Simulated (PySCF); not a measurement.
A series of related molecules.

All values: B3LYP/def2-SVPD (PySCF) at GFN2-xTB geometries, gas phase, one conformer each. Core orbitals are frozen in the response; Δα² is half the sum of the squared differences of the principal polarisabilities.

(1) Rank by dipole moment, highest first.
A. `[F:1][CH:2]([F:3])[SiH:4]1[CH2:5][SiH2:6][CH2:7]1` with F1–C2–Si4–C5 42°
B. `[SiH3:1][NH:2][SiH:3]1[CH2:4][SiH2:5][CH2:6]1` with Si1–N2–Si3–C4 -38°
C. `[O:1]=[CH:2][SiH:3]1[CH2:4][SiH2:5][CH2:6]1` with O1–C2–Si3–C4 132°
D. `[O:1]=[C:2]([OH:3])[SiH:4]1[CH2:5][SiH2:6][CH2:7]1` with O1–C2–O3–H 0°, O1–C2–Si4–C5 46°
E. `[F:1][C:2]([F:3])([F:4])[SiH:5]1[CH2:6][SiH2:7][CH2:8]1` with C2–Si5–C6–Si7 -102°, Si5–C6–Si7–C8 -7°, C6–Si7–C8–Si5 7°, C2–Si5–C8–Si7 101°
F. `[N:1]#[C:2][CH2:3][SiH:4]1[CH2:5][SiH2:6][CH2:7]1` with C2–C3–Si4–C5 78°

(2) Rank by mean static polarisability, highest first.
A. `[SiH2]1C[SiH](C=O)C1`
B. `NC[SiH]1C[SiH2]C1`
C. `[SiH3]N[SiH]1C[SiH2]C1`
D. `O=C(O)[SiH]1C[SiH2]C1`
E. `[SiH2]1C[SiH](C1)/C=N/C`
F. `FC(F)[SiH]1C[SiH2]C1`

Results:

(1) F (4.24 D), E (3.01 D), C (2.79 D), A (2.26 D), D (1.49 D), B (0.94 D).

(2) E (16.38 Å³), C (15.88 Å³), B (14.30 Å³), D (14.08 Å³), A (13.45 Å³), F (13.12 Å³).

All values together:

| SMILES | formula | μ (D) | HOMO (eV) | LUMO (eV) | α (Å³) | Δα (Å³) | electrons | α per electron (Å³) |
| --- | --- | --- | --- | --- | --- | --- | --- | --- |
| C/N=C/[SiH]1C[SiH2]C1 | C4H11NSi2 | 1.35 | -6.73 | -1.12 | 16.38 | 5.49 | 70 | 0.234 |
| FC(F)(F)[SiH]1C[SiH2]C1 | C3H7F3Si2 | 3.01 | -8.16 | -0.67 | 13.16 | 3.51 | 80 | 0.165 |
| O=CN[SiH]1C[SiH2]C1 | C3H9NOSi2 | 3.12 | -7.51 | -0.34 | 14.29 | 4.52 | 70 | 0.204 |
| N#CC[SiH]1C[SiH2]C1 | C4H9NSi2 | 4.24 | -7.92 | -0.53 | 15.02 | 6.02 | 68 | 0.221 |
| O=C[SiH]1C[SiH2]C1 | C3H8OSi2 | 2.79 | -6.69 | -1.94 | 13.45 | 5.10 | 62 | 0.217 |
| O=C(O)[SiH]1C[SiH2]C1 | C3H8O2Si2 | 1.49 | -7.52 | -1.31 | 14.08 | 5.07 | 70 | 0.201 |
| FC(F)[SiH]1C[SiH2]C1 | C3H8F2Si2 | 2.26 | -7.78 | -0.54 | 13.12 | 3.58 | 72 | 0.182 |
| NC[SiH]1C[SiH2]C1 | C3H11NSi2 | 1.43 | -6.66 | -0.08 | 14.30 | 3.47 | 64 | 0.223 |
| [SiH3]N[SiH]1C[SiH2]C1 | C2H11NSi3 | 0.94 | -6.91 | -0.19 | 15.88 | 3.39 | 72 | 0.220 |
| [SiH3]S[SiH]1C[SiH2]C1 | C2H10SSi3 | 1.45 | -6.91 | -0.38 | 18.05 | 4.59 | 80 | 0.226 |

Conformers: `[CH3:1]/[N:2]=[CH:3]/[SiH:4]1[CH2:5][SiH2:6][CH2:7]1` with N2–C3–Si4–C5 9°; `[F:1][C:2]([F:3])([F:4])[SiH:5]1[CH2:6][SiH2:7][CH2:8]1` with C2–Si5–C6–Si7 -102°, Si5–C6–Si7–C8 -7°, C6–Si7–C8–Si5 7°, C2–Si5–C8–Si7 101°; `[O:1]=[CH:2][NH:3][SiH:4]1[CH2:5][SiH2:6][CH2:7]1` with O1–C2–N3–Si4 0°, C2–N3–Si4–C5 -170°; `[N:1]#[C:2][CH2:3][SiH:4]1[CH2:5][SiH2:6][CH2:7]1` with C2–C3–Si4–C5 78°; `[O:1]=[CH:2][SiH:3]1[CH2:4][SiH2:5][CH2:6]1` with O1–C2–Si3–C4 132°; `[O:1]=[C:2]([OH:3])[SiH:4]1[CH2:5][SiH2:6][CH2:7]1` with O1–C2–O3–H 0°, O1–C2–Si4–C5 46°; `[F:1][CH:2]([F:3])[SiH:4]1[CH2:5][SiH2:6][CH2:7]1` with F1–C2–Si4–C5 42°; `[NH2:1][CH2:2][SiH:3]1[CH2:4][SiH2:5][CH2:6]1` with H–N1–C2–Si3 180° and -62°, N1–C2–Si3–C4 -44°; `[SiH3:1][NH:2][SiH:3]1[CH2:4][SiH2:5][CH2:6]1` with Si1–N2–Si3–C4 -38°; `[SiH3:1][S:2][SiH:3]1[CH2:4][SiH2:5][CH2:6]1` with Si1–S2–Si3–C4 50°.

Q: How closely does the mean polarisability follow the number of electrons in this set?

A: The correlation coefficient is 0.34; α per electron runs from 0.165 to 0.234 Å³.

Run times: 10 timed runs behind this (TDDFT B3LYP/def2-SVPD; inputs of 14 to 18 atoms) took 24 to 95 s of wall time each (median 41 s), on one thread of various AMD EPYC, Arm Neoverse and Intel Xeon processors (where recorded). Some hosts were shared with other jobs, which can slow a run.
